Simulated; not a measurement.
Question: These are the eigenvalues of the occupied orbitals of an atom or ion with whole-number occupations (hartree). Method: Dirac Kohn-Sham, exchange-only B88, spin-unpolarised, spherical densities, finite nucleus; Fermi nuclear charge, rms radius of each element as measured or else 0.836 A^(1/3) + 0.57 fm; computed with a radial shooting solver on a logarithmic mesh with Libxc functionals.

orbital  eigenvalue
1s1/2     -4478.898
2s1/2     -843.3279
2p1/2     -814.8201
2p3/2     -658.2001
3s1/2     -214.2566
3p1/2     -201.0471
3p3/2     -164.7584
3d3/2     -143.6107
3d5/2     -136.3338
4s1/2     -55.16299
4p1/2     -49.12607
4p3/2     -39.56200
4d3/2     -29.89359
4d5/2     -28.14613
4f5/2     -15.42439
4f7/2     -14.96054
5s1/2     -12.25206
5p1/2      -9.86175
5p3/2      -7.53858
5d3/2      -4.02333
5d5/2      -3.67831
6s1/2      -1.74208
6p1/2      -1.05584
6p3/2      -0.69650
7s1/2      -0.11922
5f5/2      -0.04240

Which element is it, and in what charge state? The configuration may be excited. Open shells, if any, fill j = l - 1/2 first.

Answer: Z = 94, plutonium, charge 0: Pu in [Rn] 5f6 7s2. The list shows which subshells hold electrons but not how many an open one holds; the 1s level, -4478.9 hartree, gives Z - s = 94.6 by -(Z - s)^2/2, which with screening and relativity narrows Z to a few neighbours, and the depths of the outer levels then fix element, charge and occupations together.

Time and hardware: the run behind this needed 0.3 s on one thread (processor not recorded).
